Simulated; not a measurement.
Reaction (formal exchange of groups at the Si–H bond): `BN([SiH3])[SiH3]` + `C=C=COC` → `BN([SiH3])[SiH2]C` + `C=C=CO`

Program: an electronic-structure code. Geometries: PBE0-D4/def2-TZVP. ΔE: electronic, gas phase. CCSD(T)/CBS adds triple-zeta CCSD(T) − MP2 to the extrapolated MP2 energy (def2 sets, frozen cores). DFT in def2-TZVPP. B3LYP here is the variant with VWN-RPA as its local correlation; programs differ in this. Each species was taken in one conformer, which may not be the lowest.

`BN([SiH3])[SiH3]`:

```xyz
12

B    -1.004    1.160    0.652
N    -0.176    0.173    0.082
Si   -0.679   -0.799   -1.285
Si    1.411   -0.056    0.799
H    -2.098    1.366    0.210
H    -0.596    1.792    1.590
H    -0.652   -2.239   -0.917
H    -2.050   -0.395   -1.674
H     0.259   -0.597   -2.420
H     1.285   -0.459    2.221
H     2.209    1.191    0.705
H     2.092   -1.137    0.038
```

`C=C=COC`:

```xyz
11

C    -1.737    1.086   -0.247
C    -0.933    0.093   -0.496
C    -0.163   -0.924   -0.784
O     1.052   -1.204   -0.256
C     1.511   -0.282    0.706
H    -2.495    1.026    0.531
H    -1.685    2.017   -0.806
H    -0.464   -1.666   -1.516
H     2.486   -0.635    1.035
H     0.825   -0.233    1.558
H     1.603    0.720    0.273
```

`BN([SiH3])[SiH2]C`:

Cartesian coordinates in Å:
```
B 1.347 1.260 0.287
N 0.066 0.763 -0.016
Si -0.955 1.493 -1.234
Si -0.499 -0.652 0.868
C 0.432 -2.180 0.360
H 2.000 0.719 1.140
H 1.787 2.210 -0.298
H -2.174 2.071 -0.609
H -0.189 2.553 -1.930
H -1.388 0.455 -2.207
H -0.356 -0.405 2.325
H -1.947 -0.794 0.544
H 0.314 -2.370 -0.709
H 1.497 -2.069 0.574
H 0.064 -3.054 0.905
```

`C=C=CO`:

Cartesian coordinates in Å:
```
C 0.346 -1.491 -0.249
C 0.263 -0.212 -0.022
C 0.191 1.071 0.207
O -0.945 1.821 0.271
H 0.326 -2.217 0.560
H 0.442 -1.887 -1.258
H 1.080 1.669 0.372
H -1.702 1.247 0.118
```

```
             level  ΔE (kJ/mol)  difference from CCSD(T)/CBS
            PBE-D4        -87.6                          0.5
           ωB97M-V        -88.1                          0.0
            B2PLYP        -83.2                          4.9
               PBE        -86.5                          1.6
            r2SCAN        -88.0                          0.1
              PBE0        -88.1                          0.0
             B3LYP        -81.5                          6.6
     HF/def2-TZVPP        -75.5                         12.6
SCS-MP2/def2-QZVPP        -84.3                          3.8
    CCSD/CBS(def2)        -88.1                          0.0
       CCSD(T)/CBS        -88.1                            0
```

Largest T1 diagnostic among the species: 0.013.

In def2-TZVPP, CCSD(T) changes the Hartree–Fock value by −8.6 kJ/mol (the triples alone add −0.0 kJ/mol) and MP2 changes it by −12.7 kJ/mol.

CCSD(T)/CBS has its own doubt, a few kJ/mol and more with outer-core shells, so smaller differences from it don't rank the levels.

Wall times of runs on species here (8 to 15 atoms): PBE0-D4/def2-TZVPP single point (4 runs), 2.2 to 4.5 s each on 2 to 4 threads, plus one NVIDIA H100 GPU for one of the runs; PBE-D4/def2-TZVPP single point (4 runs), 2.2 to 3.8 s each on 2 to 4 threads, plus one NVIDIA H100 GPU for one of the runs; wB97M-V/def2-TZVPP single point (4 runs), 4 to 18 s each on 2 to 4 threads, plus one NVIDIA H100 GPU for one of the runs; MP2/def2-QZVPP single point (4 runs), 3.6 to 33 s each on 2 to 4 threads, plus one NVIDIA H100 GPU for one of the runs; CCSD(T)/def2-TZVPP single point (4 runs), 5.5 s to 2.5 min each on 2 to 4 threads, plus one NVIDIA H100 GPU for one of the runs; PBE0-D4/def2-TZVP vibrational analysis (3 runs), 76 s to 3.5 min each on 2 to 4 threads, plus one NVIDIA H100 GPU for one of the runs. They ran on various AMD EPYC and Arm Neoverse processors. The hosts and some GPUs were shared, and the program was a development build.
